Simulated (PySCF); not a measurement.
**Computed structure and properties of Tl(CH3)3**

System: Tl(CH3)3 (singlet); start: displaced along the imaginary mode (C1). Method: PySCF 2.14.0, RKS PBE0, Tl def2-SVP with ECP60, C def2-SVP, H def2-SVP; non-relativistic Hamiltonian with scalar-relativistic core potentials where named; density fitting; no spin-orbit coupling.

Input of the relaxation:

```python
mol = gto.M(atom='''
Tl    -0.00000     0.00000     0.00000
C      2.22920    -0.01284    -0.01637
H      2.59727     0.68643    -0.80582
H      2.59061     0.35184     0.97679
H      2.62172    -1.03838    -0.20179
C     -1.10348     1.93696    -0.00428
H     -1.55803     2.07883    -1.02730
H     -1.93509     1.89488     0.75530
H     -0.41160     2.78967     0.22259
C     -1.12572    -1.92412     0.02065
H     -0.81668    -2.53674    -0.84079
H     -0.87809    -2.47523     0.94182
H     -2.21012    -1.75129    -0.02079''',
    basis={'Tl': 'def2-SVP', 'C': 'def2-SVP', 'H': 'def2-SVP'},
    ecp={'Tl': 'def2-SVP'},
    charge=0, spin=0)
mf = dft.RKS(mol, xc='PBE0')
mf.grids.atom_grid = (50, 194)
mf = mf.density_fit()  # fitting sets: Tl def2-universal-JKFIT, C def2-universal-JKFIT, H def2-universal-JKFIT
mf.conv_tol = 1e-08; mf.max_cycle = 55
mf.kernel(dm0)  # dm0: converged density of the start geometry
# quasi-Newton relaxation in Cartesian coordinates to a largest gradient under 0.00045 Eh/bohr, steps kept in the point group
```

Run from Python with OMP_NUM_THREADS=2; the lines above give its settings. Where DIIS fails, smearing, a level shift and second-order steps follow.
It took 19 s on 2 threads of AMD EPYC 9R14 (Zen 4) (shared host), from the converged density of the start.

Course of the relaxation:

| step | energy above end (eV) | largest force component within the symmetry (eV/Å) |
| --- | --- | --- |
| 0 | 0.0492 | 0.809 |
| 1 | 0.0006 | 0.055 |
| 2 | 0.0001 | 0.015 |
| 3 | 0.0000 | 0.008 |

Relaxed geometry (C1):

```xyz
13

Tl   -0.0009   -0.0011   -0.0005
C     2.2286   -0.0110   -0.0161
H     2.5966    0.6750   -0.7929
H     2.5899    0.3470    0.9600
H     2.6205   -1.0208   -0.1980
C    -1.1048    1.9365   -0.0051
H    -1.5495    2.0848   -1.0010
H    -1.9171    1.9041    0.7352
H    -0.4326    2.7763    0.2172
C    -1.1260   -1.9255    0.0207
H    -0.8173   -2.5370   -0.8400
H    -0.8779   -2.4754    0.9408
H    -2.2096   -1.7529   -0.0204
```

```json
{"contact": "Tl1–C2 (CH3)", "Å": "2.230"}
{"contact": "Tl1–C6 (CH3)", "Å": "2.230"}
{"contact": "Tl1–C10 (CH3)", "Å": "2.229"}
```

On the finer grid (75, 302):

```yaml
HOMO: -6.71 eV
LUMO: -0.79 eV
Dipole_about_the_centre_of_mass: 0.01 D
Set_of_Mulliken_populations_of_Tl1_outside_the_core_potential: s 3.27, p 7.17, d 10.08
D3_BJ_dispersion_energy_not_in_the_energies: -0.195 eV
```

| atom | Mulliken (e) | Löwdin (e) | spin (e) |
| --- | --- | --- | --- |
| Tl1 | 0.48 | 0.45 | 0.00 |
| C2 | -0.36 | -0.27 | 0.00 |
| H3 | 0.07 | 0.04 | 0.00 |
| H4 | 0.07 | 0.04 | 0.00 |
| H5 | 0.07 | 0.04 | 0.00 |
| C6 | -0.36 | -0.27 | 0.00 |
| H7 | 0.07 | 0.04 | 0.00 |
| H8 | 0.07 | 0.04 | 0.00 |
| H9 | 0.07 | 0.04 | 0.00 |
| C10 | -0.36 | -0.27 | 0.00 |
| H11 | 0.07 | 0.04 | 0.00 |
| H12 | 0.07 | 0.04 | 0.00 |
| H13 | 0.07 | 0.04 | 0.00 |

No frequency check is given for this geometry.

Taking off one CH3 (charge -1, singlet; the rest: singlet) in vacuum, both parts rigid, costs 10.15 eV; the small basis without counterpoise inflates it. Most of it is the attraction of opposite charges; other ways to part are cheaper, and one spin state was tried for the rest.

Rigid scan of CH3 along the line from its metal:

(distance to C2 (Å), energy (eV)): (1.93, 0.755), (2.03, 0.287), (2.13, 0.062), (2.23, 0.000), (2.33, 0.049), (2.43, 0.171), (2.63, 0.535), (2.93, 1.183), (3.33, 1.989), (3.83, 2.772)

One start shape was tried, so this needn't be the lowest isomer.
